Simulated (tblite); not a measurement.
Compound: C6H11F3P (charge +1).
Atom-mapped SMILES: `[CH3:1][CH2:2][P@@H+:3]1[CH2:4][CH2:5][C@@H:6]1[C:7]([F:8])([F:9])[F:10]` (hydrogens: H11, H12, H13 on C1; H14, H15 on C2; H16 on P3; H17, H18 on C4; H19, H20 on C5; H21 on C6)

Computed with GFN2-xTB (tblite), gas phase: L-BFGS steps from a force-field or distance-geometry start until the largest atomic force falls under 0.01 eV/Å.

Step 33: E = -945.1508 eV
```
atom  x, y, z in Å  |  force x, y, z in eV/Å
C1      2.9043    0.4019    0.2912   -0.110  -0.045   0.000
C2      1.6882    0.2543   -0.6266    0.219   0.049   0.026
P3      0.3113   -0.5250    0.2634    0.015   0.022  -0.016
C4     -0.9142   -1.5535   -0.5854   -0.175  -0.056  -0.072
C5     -2.0266   -1.0093    0.3485    0.039   0.041   0.067
C6     -1.2645    0.2399    0.8768   -0.036  -0.028  -0.011
C7     -1.5126    1.5252    0.1035    0.049  -0.098  -0.013
F8     -2.7029    2.0565    0.2839   -0.085  -0.011   0.088
F9     -1.3538    1.3129   -1.2127    0.077  -0.076  -0.181
F10    -0.5795    2.4221    0.4444    0.074   0.121   0.028
H11     3.7974    0.5931   -0.2942   -0.006   0.078  -0.080
H12     3.0652   -0.5169    0.8469    0.121  -0.089   0.087
H13     2.7773    1.2165    0.9948   -0.028   0.090   0.065
H14     1.9179   -0.4320   -1.4482   -0.020  -0.055  -0.077
H15     1.3946    1.2092   -1.0608   -0.103   0.097  -0.023
H16     0.8379   -1.2611    1.3013   -0.008   0.029   0.135
H17    -1.0617   -1.2727   -1.6246   -0.011   0.137  -0.155
H18    -0.7340   -2.6223   -0.5548   -0.044  -0.195   0.064
H19    -2.2114   -1.6966    1.1734   -0.102   0.019  -0.022
H20    -2.9733   -0.7947   -0.1511    0.105   0.039   0.068
H21    -1.3684    0.4695    1.9394    0.028  -0.068   0.020
```

Step 34: E = -945.1515 eV
```
atom  x, y, z in Å  |  force x, y, z in eV/Å
C1      2.8933    0.4119    0.2822    0.059  -0.002   0.022
C2      1.6839    0.2374   -0.6452    0.259   0.064  -0.041
P3      0.3086   -0.5265    0.2661    0.068   0.057   0.055
C4     -0.9156   -1.5579   -0.5750   -0.167  -0.027  -0.093
C5     -2.0348   -1.0046    0.3439    0.050   0.036   0.056
C6     -1.2708    0.2405    0.8819   -0.034  -0.084  -0.057
C7     -1.5004    1.5341    0.1157    0.141  -0.079  -0.050
F8     -2.6953    2.0677    0.2588    0.021  -0.075   0.009
F9     -1.2841    1.3275   -1.2029   -0.006   0.016   0.110
F10    -0.5763    2.4252    0.5060   -0.025   0.053  -0.081
H11     3.7839    0.6769   -0.3015   -0.329  -0.040   0.161
H12     3.0963   -0.5344    0.7978    0.084   0.275  -0.041
H13     2.7179    1.2012    1.0199    0.065  -0.197  -0.139
H14     1.9292   -0.4800   -1.4452   -0.099   0.123   0.057
H15     1.3788    1.1833   -1.1066   -0.011  -0.097   0.046
H16     0.8371   -1.2502    1.3143   -0.005   0.046   0.095
H17    -1.0434   -1.2802   -1.6175   -0.047   0.092  -0.168
H18    -0.7400   -2.6248   -0.5261   -0.038  -0.251   0.018
H19    -2.2283   -1.6957    1.1655   -0.132   0.081  -0.054
H20    -2.9722   -0.7848   -0.1722    0.115   0.027   0.117
H21    -1.3766    0.4502    1.9489    0.032  -0.017  -0.022
```

Problem. Estimate the geometry and energy of step 35. (The exact step hangs on the optimiser's Hessian estimate; all steps are aligned on step 34, rigid shifts and turns removed.)

Solution. E = -945.1620 eV, largest force 0.176 eV/Å
```
atom  x, y, z in Å  |  force x, y, z in eV/Å
C1      2.9018    0.4044    0.2900   -0.071  -0.020  -0.028
C2      1.6917    0.2490   -0.6360    0.123   0.026   0.025
P3      0.3122   -0.5292    0.2608    0.026   0.014   0.055
C4     -0.9204   -1.5571   -0.5835   -0.072  -0.013  -0.056
C5     -2.0291   -1.0057    0.3486    0.035   0.012   0.033
C6     -1.2646    0.2404    0.8778    0.002  -0.092  -0.016
C7     -1.5094    1.5265    0.1052    0.103  -0.105   0.011
F8     -2.6995    2.0603    0.2769   -0.075  -0.054   0.010
F9     -1.3288    1.3084   -1.2122    0.019   0.002  -0.028
F10    -0.5822    2.4239    0.4618    0.083   0.109  -0.030
H11     3.7913    0.6235   -0.2959   -0.058   0.047  -0.013
H12     3.0805   -0.5237    0.8324    0.088   0.051   0.023
H13     2.7572    1.2125    1.0021   -0.010  -0.006   0.027
H14     1.9290   -0.4458   -1.4531   -0.060   0.048  -0.002
H15     1.3793    1.2026   -1.0719    0.002  -0.036   0.013
H16     0.8332   -1.2530    1.3148   -0.013   0.050   0.060
H17    -1.0512   -1.2651   -1.6232   -0.051   0.056  -0.118
H18    -0.7474   -2.6269   -0.5425   -0.042  -0.171   0.000
H19    -2.2188   -1.6972    1.1698   -0.110   0.060  -0.029
H20    -2.9698   -0.7863   -0.1576    0.055   0.039   0.078
H21    -1.3638    0.4554    1.9443    0.025  -0.015  -0.016
```

The energy changes by -0.0105 eV. The first-order estimate −F·Δx gives -0.0191 eV and the mean of the old and new forces, exact on a quadratic surface, -0.0109 eV. The step makes an angle of 80° with the force vector and moves no atom by more than 0.054 Å.
